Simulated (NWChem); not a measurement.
```csv
,SMILES,formula,geometry optimised at
A,[CH3][Al]([NH2])[NH2],CH7AlN2,PBE0/def2-SVP
B,FC(F)Br,CHBrF2,PBE0/def2-SVP
C,C([SiH](Cl)Cl)F,CH3Cl2FSi,B3LYP/6-31G* (spherical d)
D,F/C=C\[SiH2]Cl,C2H4ClFSi,PBE-D3(BJ)/def2-SVP
```

Question: Rank by dipole moment, lowest first, as NWChem gives it at B3LYP/6-31G*. Flexible species stand in one conformer each, which need not be the lowest.

Answer: A (0.72 D), B (1.39 D), D (2.27 D), C (2.91 D)
